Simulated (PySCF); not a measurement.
This PySCF input asks for the NMR shieldings of SMILES [N+]([BH2-]CC#C)#C[SiH3], C4H8BNSi; the geometry comes from GFN2-xTB.

```python
import basis_set_exchange as bse
import numpy as np
from pyscf import gto, dft
from pyscf.prop import nmr

atoms = """
C    -1.949270   -1.348516    1.118894
C    -1.892629   -0.281181    0.576229
C    -1.772154    0.981885   -0.100989
B    -0.894309    0.872319   -1.508737
N     0.407733    0.385323   -1.107356
C     1.395016   -0.032976   -0.679125
Si    2.961561   -0.725313    0.038716
H    -2.032517   -2.276493    1.600796
H    -1.314307    1.705861    0.578062
H    -2.768069    1.345395   -0.360849
H    -0.736806    1.943689   -2.007284
H    -1.342776    0.064662   -2.261302
H     2.595847   -1.972150    0.703821
H     3.870644   -0.937636   -1.086343
H     3.467623    0.283119    0.967898
"""
names = dict.fromkeys(["C", "B", "N", "Si", "H"], "pcSseg-1")
basis = {el: gto.basis.parse(bse.get_basis(n, elements=[el], fmt="nwchem")) for el, n in names.items()}
mol = gto.M(atom=atoms, basis=basis, charge=0, verbose=0)
mf = dft.RKS(mol, xc="PBE0")
mf.grids.level = 2
mf.grids.alignment = dft.numint.BLKSIZE   # the property module wants whole blocks of grid points
mf.conv_tol = 1e-9
mf.kernel()

calc = nmr.RKS(mf)   # GIAO
C = mf.mo_coeff
Co = C[:, mf.mo_occ > 0]
resp = mf.gen_response(singlet=True, hermi=2)
def vind(x):   # induced exchange potential for any number of trial vectors
    d = np.einsum("pi,xij,qj->xpq", C, 2 * x.reshape(-1, C.shape[1], Co.shape[1]), Co, optimize=True)
    return np.einsum("xpq,pi,qj->xij", resp(d - d.transpose(0, 2, 1)), C, Co, optimize=True).ravel()
mo1, _ = nmr.rhf.solve_mo1(calc, with_cphf=vind)
sigma = calc.kernel(mo1)
for i, s in enumerate(sigma):   # ppm
    print("%2d %-2s %9.2f" % (i, mol.atom_pure_symbol(i), np.trace(s) / 3))
```

Q: What does it print?

A: 
```
 0 C     117.89
 1 C      91.89
 2 C     174.05
 3 B     134.91
 4 N     -17.12
 5 C      67.35
 6 Si    446.47
 7 H      30.60
 8 H      30.26
 9 H      29.95
10 H      29.63
11 H      29.44
12 H      27.13
13 H      27.31
14 H      27.28
```

These numbers come from an equivalent density-fitted implementation of the same equations, which agrees with the script to about 0.01 ppm for H and up to a few tenths of a ppm for heavy atoms, so last digits may differ.

Size and cost of the density-fitted run: 166 basis functions, 20 s wall time on 1 thread of an Arm Neoverse V1, shared host; peak memory 0.74 GiB.
